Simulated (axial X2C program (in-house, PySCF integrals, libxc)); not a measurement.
## Which molecule has these constants?

Calculated with an in-house relativistic program for diatomic molecules, spin-free (one-electron X2C) or two-component (2c: spin–orbit coupling with atomic mean-field Coulomb and Gaunt terms, which also bring small scalar terms), in Dyall basis sets with cores contracted in-house; open shells are unrestricted.

A two-component PBE0 calculation in a Dyall 3-zeta basis gave Re = 3.711 Å, ωe = 78.4 cm⁻¹, De = 0.24 eV, Ω = 1.

Question: Which molecule is it?
A. SH⁺
B. NaS⁺
C. CsS⁺
D. RbS⁺
E. FrS⁺

Answer: C. The others have NaS⁺ 2.843 Å and 180.8 cm⁻¹ (Ω = 1); FrS⁺ 3.780 Å and 73.6 cm⁻¹ (Ω = 1); SH⁺ 1.372 Å and 2544.3 cm⁻¹ (Ω = 1); RbS⁺ 3.494 Å and 92.2 cm⁻¹ (Ω = 1).

Each entry is the lowest single determinant of a limited PBE0 search at one distance. De goes to single-determinant-based atoms at the same level (for ions the charge split of lowest energy) and is withheld (n/a) where an atom does not fit its ground term or J level. Main or longest-lived isotopes. One determinant is a doubtful description, or other states lie close, for CsS⁺, NaS⁺, FrS⁺, SH⁺, RbS⁺; these need not be ground states, and all values refer to the states named. Some open-shell Ω = 0 determinants are out of reach, so the Ω given for CsS⁺, NaS⁺, FrS⁺, SH⁺, RbS⁺ need not be the lowest component. With several unpaired electrons the Ω given is that of one determinant, not necessarily of the lowest component. Some light 2c atoms are not at their ground J level, so De misses part of their lowering (0.04 eV or less). The functionals have no current term, which raises determinants with orbital currents.

Timing: 5 timed runs behind this (inputs of 2 atoms) took 1.2 to 7.7 s of wall time each (median 4.1 s), on one thread of various Arm Neoverse and Intel Xeon processors (where recorded). Some hosts were shared, so the times are rough.
